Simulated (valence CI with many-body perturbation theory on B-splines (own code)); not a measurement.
Results of a calculation; reference values are marked as such.
Level structure of Pa⁸⁵⁺

Level of theory: relativistic CI+MBPT: four valence electrons over a frozen Dirac-Fock core [He], radial functions for each j: 11 s, 11 p, 9 d, 7 f, 5 g, 2 h, 1 i, with the one-electron correlation potential Σ1, the two-electron term Σ2, the three-electron term Σ3, Breit, model QED; selected CI, second order for the rest (own B-spline code, finite nucleus).

The last digits are not significant, and no measured levels were compared; by estimate large intervals hold to a few tenths of a per cent, small ones and those within an open d or f shell to about a per cent. Among the levels kept, up to 310 cm⁻¹ of a level comes from second order outside the variational space, and about a tenth of that is noise between levels of different J, which matters for small intervals.

Levels 1 to 45 of 98, with energies above the lowest level, (2s^2 2p1/2^2) J=0. "Leading %" is the weight of the configuration and term that name the level; weights of strongly mixed levels are sums over their largest components and can fall short. In the jj column 3d3/2^4 stands for four electrons in 3d with j = 3/2.

```csv
No.,Configuration,Term,J,E (× 10³ cm⁻¹),Leading %,Leading jj,Second component
1,2s2 2p2,3P,0,0.00,67,2s^2 2p1/2^2 (100 %),33 % 2s2 2p2 1S
2,2s2 2p2,3P,1,30482,100,2s^2 2p1/2 2p3/2 (100 %),
3,2s2 2p2,1D,2,30617,66,2s^2 2p1/2 2p3/2 (100 %),34 % 2s2 2p2 3P
4,2s 2p3,3P°,2,33976,49,2s 2p1/2^2 2p3/2 (100 %),24 % 2s 2p3 5S°
5,2s 2p3,1P°,1,34926,32,2s 2p1/2^2 2p3/2 (100 %),29 % 2s 2p3 3D°
6,2s2 2p2,3P,2,61480,66,2s^2 2p3/2^2 (99 %),34 % 2s2 2p2 1D
7,2s2 2p2,1S,0,62174,67,2s^2 2p3/2^2 (99 %),32 % 2s2 2p2 3P
8,2s 2p3,5S°,2,64189,51,2s 2p1/2 2p3/2^2 (100 %),46 % 2s 2p3 3D°
9,2s 2p3,3D°,3,64562,100,2s 2p1/2 2p3/2^2 (100 %),
10,2s 2p3,3P°,0,65335,100,2s 2p1/2 2p3/2^2 (100 %),
11,2s 2p3,3S°,1,65574,54,2s 2p1/2 2p3/2^2 (100 %),44 % 2s 2p3 3D°
12,2s 2p3,1D°,2,65616,74,2s 2p1/2 2p3/2^2 (100 %),21 % 2s 2p3 3D°
13,2s 2p3,3P°,1,65671,65,2s 2p1/2 2p3/2^2 (100 %),33 % 2s 2p3 1P°
14,2p4,3P,2,69309,67,2p1/2^2 2p3/2^2 (99 %),32 % 2p4 1D
15,2p4,1S,0,70018,65,2p1/2^2 2p3/2^2 (99 %),34 % 2p4 3P
16,2s 2p3,3P°,2,95838,50,2s 2p3/2^3 (100 %),20 % 2s 2p3 5S°
17,2s 2p3,1P°,1,96780,35,2s 2p3/2^3 (100 %),26 % 2s 2p3 3D°
18,2p4,3P,1,100040,100,2p1/2 2p3/2^3 (100 %),
19,2p4,1D,2,100170,67,2p1/2 2p3/2^3 (100 %),33 % 2p4 3P
20,2p4,3P,0,131400,66,2p3/2^4 (100 %),34 % 2p4 1S
21,2s2 2p 3s,3P°,0,139010,100,2s^2 2p1/2 3s (100 %),
22,2s2 2p 3s,3P°,1,139040,67,2s^2 2p1/2 3s (100 %),33 % 2s2 2p 3s 1P°
23,2s2 2p 3p,3D,1,140010,74,2s^2 2p1/2 3p1/2 (100 %),22 % 2s2 2p 3p 1P
24,2s2 2p 3p,3P,0,140590,67,2s^2 2p1/2 3p1/2 (99 %),33 % 2s2 2p 3p 1S
25,2s 2p2 3s,5P,1,142280,39,2s 2p1/2^2 3s (100 %),32 % 2s 2p2 3s 3S
26,2s 2p2 3s,3P,0,142710,67,2s 2p1/2^2 3s (99 %),32 % 2s 2p2 3s 1S
27,2s 2p2 3p,3P°,1,143370,33,2s 2p1/2^2 3p1/2 (100 %),20 % 2s 2p2 3p 5D°
28,2s 2p2 3p,3P°,0,143390,54,2s 2p1/2^2 3p1/2 (100 %),39 % 2s 2p2 3p 5D°
29,2s2 2p 3p,3D,2,149270,51,2s^2 2p1/2 3p3/2 (100 %),33 % 2s2 2p 3p 1D
30,2s2 2p 3p,3P,1,149280,49,2s^2 2p1/2 3p3/2 (100 %),30 % 2s2 2p 3p 3S
31,2s2 2p 3d,3F°,2,149940,75,2s^2 2p1/2 3d3/2 (100 %),20 % 2s2 2p 3d 1D°
32,2s2 2p 3d,3D°,1,150170,50,2s^2 2p1/2 3d3/2 (100 %),33 % 2s2 2p 3d 1P°
33,2s2 2p 3d,3P°,2,152220,42,2s^2 2p1/2 3d5/2 (88 %),31 % 2s2 2p 3d 3D°
34,2s2 2p 3d,3F°,3,152280,45,2s^2 2p1/2 3d5/2 (100 %),33 % 2s2 2p 3d 1F°
35,2s 2p2 3p,3P°,2,152590,34,2s 2p1/2^2 3p3/2 (88 %),16 % 2s 2p2 3p 5P°
36,2s 2p2 3p,3D°,1,152620,29,2s 2p1/2^2 3p3/2 (100 %),22 % 2s 2p2 3p 1P°
37,2s 2p2 3d,3D,1,153230,48,2s 2p1/2^2 3d3/2 (100 %),33 % 2s 2p2 3d 5F
38,2s 2p2 3d,3D,2,153270,30,2s 2p1/2^2 3d3/2 (100 %),15 % 2s 2p2 3d 3F
39,2s 2p2 3d,3D,3,155480,40,2s 2p1/2^2 3d5/2 (100 %),16 % 2s 2p2 3d 5D
40,2s 2p2 3d,3D,2,155650,26,2s 2p1/2^2 3d5/2 (100 %),24 % 2s 2p2 3d 3F
41,2s2 2p 3s,3P°,2,170170,99,2s^2 2p3/2 3s (99 %),
42,2s2 2p 3s,1P°,1,170270,66,2s^2 2p3/2 3s (99 %),33 % 2s2 2p 3s 3P°
43,2s2 2p 3p,3P,1,171390,50,2s^2 2p3/2 3p1/2 (98 %),28 % 2s2 2p 3p 3S
44,2s2 2p 3p,3D,2,171400,48,2s^2 2p3/2 3p1/2 (98 %),33 % 2s2 2p 3p 1D
45,2s 2p2 3s,5P,2,172500,83,2s 2p1/2 2p3/2 3s (99 %),8 % 2s 2p2 3s 3P
```

The ionisation energy to 2s2 2p 2P°_1/2 of the next ion comes out as 30231 eV (NIST: 30230 ± 220 eV (theoretical)). All 98 levels together are meant to be complete up to 184260 × 10³ cm⁻¹.

The run behind this took 3.1 min (wall time) on one thread of Arm Neoverse V2. The host was shared, so the time is rough.
